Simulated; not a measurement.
Calculated with a radial shooting solver on a logarithmic mesh with Libxc functionals: Dirac Kohn-Sham, PBEsol, spin-unpolarised, spherical densities, finite nucleus; open shells are shared between the two j in proportion to 2j + 1; Fermi nuclear charge, rms radius of each element as measured or else 0.836 A^(1/3) + 0.57 fm. Each species is in its NIST ground configuration. Rank Bh, Rf, Hs, Sg, Db by mean radius of the outermost orbital (bohr), largest first.

Answer. Rf 3.28, Db 3.12, Sg 2.99, Bh 2.88, Hs 2.78.

Timing: 10 timed runs behind this took 0.28 to 0.31 s of wall time each (median 0.29 s), on one thread (processor not recorded).
